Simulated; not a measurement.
Gas-phase electronic energies from the program, PBE0-D4/def2-TZVP geometries. CCSD(T)/CBS adds triple-zeta CCSD(T) − MP2 to the extrapolated MP2 energy (def2 sets, frozen cores). This one scheme is used for every species, atoms too. Functionals use def2-TZVPP. B3LYP here is the variant with VWN-RPA as its local correlation; programs differ in this. Open shells (•) are unrestricted, without spin–orbit coupling. Spin–orbit coupling would lower the free atoms: a little for C, F, Si. Scalar relativity is left out up to krypton.

`C[SiH](F)[ZnH]` → C• + F• + 5 H• + Si• + Zn (atom)  (atomization)

`C[SiH](F)[ZnH]`:

```xyz
9

C    -0.165    1.078    0.863
Si   -0.529   -0.207   -0.444
F    -0.825    0.579   -1.830
Zn    1.234   -1.786   -0.839
H    -0.034    0.594    1.835
H     0.747    1.636    0.639
H    -0.992    1.788    0.947
H    -1.818   -0.872   -0.078
H     2.382   -2.810   -1.093
```

Task: What is ΔE at CCSD(T)/CBS? (An estimate is asked.)

Result: Computed: +2849.5 kJ/mol.

Task: What do these levels give: ωB97X-V, r2SCAN, B3LYP, CCSD(T)/def2-TZVPP, SCS-MP2/def2-QZVPP, CCSD/CBS(def2)? (Best estimate.)

Result: the program gave: ωB97X-V 2871.0, r2SCAN 2862.3, B3LYP 2803.6, CCSD(T)/def2-TZVPP 2778.7, SCS-MP2/def2-QZVPP 2852.1, CCSD/CBS(def2) 2818.2 kJ/mol.

Largest T1 diagnostic among the species: 0.017.

In def2-TZVPP, CCSD(T) changes the Hartree–Fock value by +629.4 kJ/mol (the triples alone add +31.4 kJ/mol) and MP2 changes it by +665.1 kJ/mol; breaking electron pairs costs correlation energy, which Hartree–Fock lacks. The D4 term adds +26.4 kJ/mol with B3LYP and +13.8 kJ/mol with PBE0; it sums over pairs of atoms, weighted by their polarisabilities, and B3LYP, whose exchange is more repulsive, gets the larger term. From PBE to PBE0 (25 % exact exchange), in def2-TZVPP and without D4, ΔE moves by −23.8 kJ/mol: exact exchange takes away binding that semilocal exchange gives to molecules.

For atomizations the MP2-based limit and the directly extrapolated one differ by several kJ/mol either way, and by 10 to 25 for some Ge, Se and Sn compounds, so smaller differences from it don't rank the levels.

Wall-clock times of runs on species here (9 atoms): PBE0-D4/def2-TZVPP single point, 2.3 s; wB97X-V/def2-TZVPP single point, 6.5 s; PBE0-D4/def2-TZVP relaxation, 14 s. They ran on 4 threads of Arm Neoverse V2. The hosts were shared with other jobs. The program was a development build.
